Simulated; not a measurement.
A made-up structure of CH$_{2}$OSSi, closed shell:

```tsv
atom	x (Å)	y (Å)	z (Å)
O1	-0.9531	-2.5386	0.5865
Si2	-0.4855	0.8285	-0.9419
C3	0.8880	0.2390	0.0591
S4	-0.1245	-1.0817	0.2475
H5	1.8095	0.7770	0.1932
H6	-1.2599	1.6403	-0.0714
```

It is relaxed with PBE-D4/def2-SVP and then PBE0-D4/def2-TZVP. Atoms count as bonded within 1.22 times the sum of their covalent radii (H–H: 0.88 Å). The end point is not checked to be a true minimum.

(1) Does its bonding change? (Judge from chemistry; the calculation decides.)

Answers

(1) Computed: Yes. Formed: none; broken: Si2–S4.

Where it ends: The first stage lowers the energy by 3.46 eV in 17 steps. It ends as CH₂OSSi ([O][S][CH][SiH]):
O1  (-0.048, -2.220, 0.903)
Si2  (-0.130, 1.745, -0.695)
C3  (0.558, 0.123, -0.093)
S4  (-0.550, -0.935, 0.424)
H5  (1.610, -0.155, -0.064)
H6  (-1.565, 1.307, -0.403)
(Å)

Labels in which every atom is bracketed show which atoms are joined, not bond orders.

For scale, one of the runs: PBE0-D4/def2-TZVP relaxation, 148 basis functions, launched by `dft run in.yaml --threads 2 --pin off --events-out ev --progress --plain --max-ram 4352MiB`. The run took about 63 s on 2 CPU threads of an Arm Neoverse N1 (shared host).
